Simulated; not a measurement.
Fractional charge and spin in the 7p shell of oganesson: the spin-up occupation runs from 2 to 3 and the spin-down occupation from 2 to 3; the fullest corner is Og, [Rn] 5f14 6d10 7s2 7p(up 3, down 3). All-electron calculation, scalar-relativistic Kohn-Sham, LDA (Slater exchange, Perdew-Wang correlation), spin-polarised, spherical densities, finite nucleus; Fermi nuclear charge, rms radius of each element as measured or else 0.836 A^(1/3) + 0.57 fm. Program: a radial shooting solver on a logarithmic mesh with Libxc functionals. Energy (eV) minus the two flat planes that join the four corners (they meet along the diagonal where the two added fractions sum to one electron); zero is where a piecewise linear energy would lie.

down \ up       2     2.5       3
2           0.000  -1.016   0.000
2.5        -1.016   0.121  -0.923
3           0.000  -0.923   0.000

Corners above the fullest one (they belong to Og+ and the next ion): (up 3, down 2) 10.935 eV, (up 2, down 3) 10.935 eV, (up 2, down 2) 30.124 eV. With half an added electron in each spin the energy lies 0.121 eV from the planes, and with half an added electron in spin up alone -1.016 eV. The planes are only a guide here: the flat-plane condition holds for ground states with one frontier orbital, while this shell is degenerate and averaged over m.

Run times: 6 timed runs behind this took 0.38 to 3.8 s of wall time each (median 0.4 s), on one thread (processor not recorded).
